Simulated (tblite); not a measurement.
Record of a relaxation.

Compound: C4H11ClSi2.
Atom-mapped SMILES: `[CH3:1][Si@H:2]1[CH2:3][Si@H:4]([CH2:5][Cl:6])[CH2:7]1` (hydrogens: H8, H9, H10 on C1; H11 on Si2; H12, H13 on C3; H14 on Si4; H15, H16 on C5; H17, H18 on C7)

Computed with GFN2-xTB (tblite), gas phase: L-BFGS steps from a force-field or distance-geometry start until the largest atomic force falls under 0.01 eV/Å. 7 of its 130 geometries are shown.

Step 0: E = -601.3107 eV, largest atomic force 2.180 eV/Å
```
atom  x, y, z in Å  |  force x, y, z in eV/Å
C1      2.749    0.330   -0.262    0.987   0.689  -0.218
Si2     0.895    0.414   -0.477    1.267   0.389   0.187
C3      0.114   -1.146   -1.155   -0.153  -0.688  -0.923
Si4    -1.345   -0.741   -0.057   -0.003  -1.841   0.995
C5     -2.519    0.538   -0.663   -2.021   0.771   0.274
Cl6    -1.887    1.541   -1.976   -0.412   0.070  -0.018
C7     -0.079    0.041    1.092   -0.285   0.091   0.889
H8      3.074   -0.233    0.628   -0.081   0.307  -0.644
H9      3.098    1.388   -0.169    0.010  -1.019   0.056
H10     3.215   -0.079   -1.181   -0.124   0.179   0.784
H11     0.528    1.650   -1.141    0.139   0.182  -0.035
H12     0.619   -2.054   -0.756   -0.381   0.588  -0.864
H13    -0.099   -1.137   -2.224    0.394  -0.627   0.169
H14    -2.039   -1.905    0.506   -0.237   0.021  -0.038
H15    -2.805    1.172    0.216    0.250  -0.144  -0.910
H16    -3.475    0.084   -1.009    0.638   0.337   0.035
H17     0.376   -0.772    1.709   -0.330   1.160  -0.190
H18    -0.430    0.915    1.642    0.340  -0.465   0.451
```

Step 22: E = -601.9685 eV, largest atomic force 0.163 eV/Å
```
atom  x, y, z in Å  |  force x, y, z in eV/Å
C1      2.932    0.299   -0.230   -0.055  -0.025   0.009
Si2     1.046    0.405   -0.428   -0.148   0.001  -0.068
C3      0.054   -1.050   -1.231    0.069   0.027   0.012
Si4    -1.376   -0.796    0.016   -0.005   0.063  -0.132
C5     -2.703    0.434   -0.615    0.010   0.011  -0.065
Cl6    -2.124    1.355   -2.026   -0.039   0.011   0.036
C7     -0.112    0.140    1.098    0.076   0.011   0.005
H8      3.255   -0.317    0.600   -0.068  -0.077   0.092
H9      3.326    1.296   -0.069    0.065   0.023   0.020
H10     3.400   -0.097   -1.123   -0.008   0.003  -0.076
H11     0.758    1.685   -1.099    0.014  -0.073   0.036
H12     0.539   -2.009   -1.058   -0.010   0.023  -0.091
H13    -0.161   -0.980   -2.295   -0.014  -0.011   0.104
H14    -2.160   -1.934    0.519    0.131  -0.031   0.063
H15    -2.962    1.170    0.145   -0.050  -0.066  -0.076
H16    -3.606   -0.078   -0.940   -0.004   0.068   0.042
H17     0.330   -0.538    1.823    0.044   0.073   0.086
H18    -0.443    1.023    1.635   -0.008  -0.032   0.004
```

Step 43: E = -602.0431 eV, largest atomic force 0.156 eV/Å
```
atom  x, y, z in Å  |  force x, y, z in eV/Å
C1      2.924    0.138   -0.164   -0.046   0.035   0.006
Si2     1.081    0.503   -0.465    0.038  -0.070  -0.067
C3      0.056   -0.903   -1.304    0.058  -0.068  -0.041
Si4    -1.303   -0.754    0.030    0.047  -0.017  -0.072
C5     -2.771    0.302   -0.608   -0.017  -0.005   0.055
Cl6    -2.310    1.296   -2.018   -0.051  -0.094   0.114
C7     -0.092    0.317    1.048   -0.003  -0.023   0.063
H8      3.058   -0.629    0.598    0.002   0.056  -0.113
H9      3.443    1.033    0.172   -0.045  -0.076  -0.001
H10     3.412   -0.197   -1.076   -0.054   0.006   0.099
H11     0.882    1.788   -1.138    0.070   0.054  -0.036
H12     0.557   -1.871   -1.289   -0.023   0.060  -0.015
H13    -0.254   -0.722   -2.330    0.036  -0.022   0.089
H14    -1.843   -1.959    0.678   -0.021   0.043  -0.050
H15    -3.103    1.001    0.154   -0.059   0.006  -0.003
H16    -3.620   -0.309   -0.905    0.045   0.060  -0.067
H17     0.366   -0.251    1.853   -0.007   0.016   0.055
H18    -0.491    1.224    1.490    0.029   0.040  -0.017
```

Step 64: E = -602.0855 eV, largest atomic force 0.116 eV/Å
```
atom  x, y, z in Å  |  force x, y, z in eV/Å
C1      2.880   -0.104   -0.073    0.019   0.003  -0.006
Si2     1.187    0.616   -0.526   -0.019  -0.012   0.050
C3      0.076   -0.694   -1.391   -0.009  -0.029  -0.048
Si4    -1.196   -0.647    0.033    0.016   0.001  -0.013
C5     -2.884    0.076   -0.513    0.086  -0.039   0.067
Cl6    -2.667    1.252   -1.830    0.016   0.045  -0.019
C7     -0.072    0.612    0.938    0.039   0.005  -0.037
H8      2.780   -1.038    0.470   -0.028  -0.027   0.029
H9      3.450    0.579    0.546    0.029   0.029   0.012
H10     3.460   -0.307   -0.966    0.040   0.017  -0.012
H11     1.337    1.901   -1.220   -0.033  -0.027   0.010
H12     0.553   -1.659   -1.534    0.016  -0.021   0.009
H13    -0.316   -0.398   -2.357   -0.010   0.027  -0.036
H14    -1.480   -1.916    0.718   -0.015   0.022   0.027
H15    -3.381    0.611    0.291   -0.052  -0.050   0.012
H16    -3.544   -0.699   -0.889   -0.060   0.036  -0.005
H17     0.340    0.250    1.877   -0.040   0.012  -0.036
H18    -0.534    1.572    1.148    0.005   0.007  -0.003
```

Step 86: E = -602.1033 eV, largest atomic force 0.063 eV/Å
```
atom  x, y, z in Å  |  force x, y, z in eV/Å
C1      2.884   -0.132   -0.038    0.011   0.029  -0.002
Si2     1.213    0.587   -0.571   -0.013   0.020  -0.009
C3      0.087   -0.721   -1.429   -0.025  -0.001   0.008
Si4    -1.177   -0.646    0.005   -0.008   0.025   0.028
C5     -2.894    0.044   -0.477   -0.042  -0.035   0.031
Cl6    -2.722    1.464   -1.538    0.035  -0.010   0.019
C7     -0.075    0.665    0.858   -0.003   0.027   0.009
H8      2.758   -1.090    0.458    0.004   0.015   0.001
H9      3.395    0.535    0.648    0.002  -0.013   0.004
H10     3.534   -0.283   -0.893    0.003  -0.012  -0.001
H11     1.382    1.852   -1.299    0.005  -0.040  -0.002
H12     0.548   -1.696   -1.567   -0.011   0.024  -0.009
H13    -0.304   -0.417   -2.396    0.005  -0.006   0.020
H14    -1.440   -1.879    0.761    0.016  -0.012  -0.020
H15    -3.444    0.376    0.401   -0.018   0.004  -0.048
H16    -3.508   -0.675   -1.014    0.037   0.024   0.009
H17     0.302    0.385    1.837   -0.004  -0.028  -0.021
H18    -0.548    1.637    0.977    0.007  -0.011  -0.018
```

Step 108: E = -602.1088 eV, largest atomic force 0.035 eV/Å
```
atom  x, y, z in Å  |  force x, y, z in eV/Å
C1      2.884   -0.097   -0.047    0.001   0.005  -0.003
Si2     1.192    0.569   -0.584    0.000  -0.012  -0.016
C3      0.062   -0.756   -1.412    0.022  -0.002  -0.012
Si4    -1.191   -0.663    0.030   -0.021  -0.026   0.011
C5     -2.882    0.063   -0.485    0.003   0.035  -0.005
Cl6    -2.606    1.531   -1.456   -0.006  -0.003  -0.004
C7     -0.071    0.641    0.868    0.006  -0.004   0.010
H8      2.785   -1.035    0.491    0.001   0.013  -0.001
H9      3.386    0.609    0.606    0.006  -0.009   0.010
H10     3.533   -0.271   -0.899   -0.011  -0.005  -0.014
H11     1.336    1.816   -1.343   -0.005  -0.002   0.000
H12     0.524   -1.730   -1.544    0.007  -0.004   0.014
H13    -0.334   -0.468   -2.381   -0.007   0.015   0.019
H14    -1.469   -1.904    0.768    0.005   0.018  -0.006
H15    -3.483    0.366    0.368   -0.001  -0.028  -0.015
H16    -3.467   -0.615   -1.101    0.004   0.004   0.008
H17     0.331    0.338    1.831   -0.017   0.013  -0.003
H18    -0.539    1.610    1.012    0.014  -0.008   0.008
```

Step 129: E = -602.1104 eV, largest atomic force 0.009 eV/Å
```
atom  x, y, z in Å  |  force x, y, z in eV/Å
C1      2.893   -0.076   -0.072   -0.001   0.003  -0.004
Si2     1.179    0.560   -0.573   -0.003   0.001   0.001
C3      0.060   -0.782   -1.382   -0.003  -0.004   0.001
Si4    -1.205   -0.664    0.048    0.003   0.000  -0.008
C5     -2.872    0.082   -0.515   -0.001  -0.002   0.000
Cl6    -2.566    1.585   -1.420    0.003   0.003  -0.001
C7     -0.069    0.621    0.893   -0.002   0.000   0.000
H8      2.819   -0.998    0.496    0.002  -0.004  -0.001
H9      3.414    0.651    0.543    0.006   0.001   0.001
H10     3.510   -0.272   -0.943    0.000  -0.001   0.000
H11     1.282    1.806   -1.341    0.003   0.006   0.002
H12     0.525   -1.757   -1.489   -0.001   0.000   0.000
H13    -0.332   -0.513   -2.358    0.002  -0.004   0.001
H14    -1.522   -1.892    0.789    0.001  -0.007   0.003
H15    -3.517    0.345    0.319   -0.004   0.003   0.002
H16    -3.422   -0.577   -1.181    0.000   0.001   0.002
H17     0.339    0.296    1.846   -0.003  -0.002   0.003
H18    -0.525    1.592    1.063   -0.001   0.004  -0.004
```

Q: Summarise the path.

A: The energy falls by 77.16 kJ/mol from step 0 to step 129; nine tenths of that is first reached at step 41. It falls at every step. The largest force goes from 2.180 to 0.009 eV/Å. Among the bonds Si4–C5 changes most, from 1.839 to 1.911 Å; the atoms move by 0.736 Å rms after alignment.

The cost below is that of the whole relaxation. Time: 4.2 s of wall time. Hardware: an Intel Xeon at 2.50 GHz with one thread, shared host with 64 logical CPUs at a one-minute load of 63.
